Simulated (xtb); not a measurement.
H8Ge3, charge +1, doublet, geometry from GFN2-xTB (a state made from the parent by changing its charge; the spin is typed, not shown lowest). Base run: GFN1-xTB in xtb.

Here is a job for xtb.
```
$ xtb mol.xyz --gfn 1 --chrg 1 --uhf 1 --json

# file mol.xyz
11

Ge     1.78528735     0.89057051    -0.00960923
Ge     0.20523170    -1.06507805    -0.09894082
Ge    -1.98637688     0.15301116     0.10655313
H      3.14142879     0.25081347    -0.12721442
H      1.45956116     1.79025496    -1.16840369
H      1.57640542     1.58274076     1.30781361
H      0.43853625    -2.08396324     1.00690875
H      0.32611648    -1.88430689    -1.37554266
H     -2.09250684     1.09563826    -1.05900460
H     -1.97566258     0.88812406     1.41721270
H     -3.00642831    -0.95141696     0.06213160
```

Each row names what was changed in the base input (with any setting that the change needs).

```json
[
 {"change": "base", "ΔE vs base (eV)": "0.00", "SCF cycles": "10"},
 {"change": "charge = 1; multiplicity = 6", "ΔE vs base (eV)": "10.68", "SCF cycles": "18"},
 {"change": "charge = 2; multiplicity = 3", "ΔE vs base (eV)": "18.76", "SCF cycles": "12"},
 {"change": "charge = 2; multiplicity = 1", "ΔE vs base (eV)": "17.57", "SCF cycles": "12"},
 {"change": "charge = 1; multiplicity = 4", "ΔE vs base (eV)": "4.13", "SCF cycles": "12"},
 {"change": "charge = 0; multiplicity = 1", "ΔE vs base (eV)": "-13.33", "SCF cycles": "11"},
 {"change": "charge = 3; multiplicity = 2", "ΔE vs base (eV)": "40.78", "SCF cycles": "11"}
]
```

All states are at the same geometry, so the differences are vertical. In GFN-xTB differences between charges lack an empirical shift and aren't ionisation energies, and spin states lack spin polarisation.
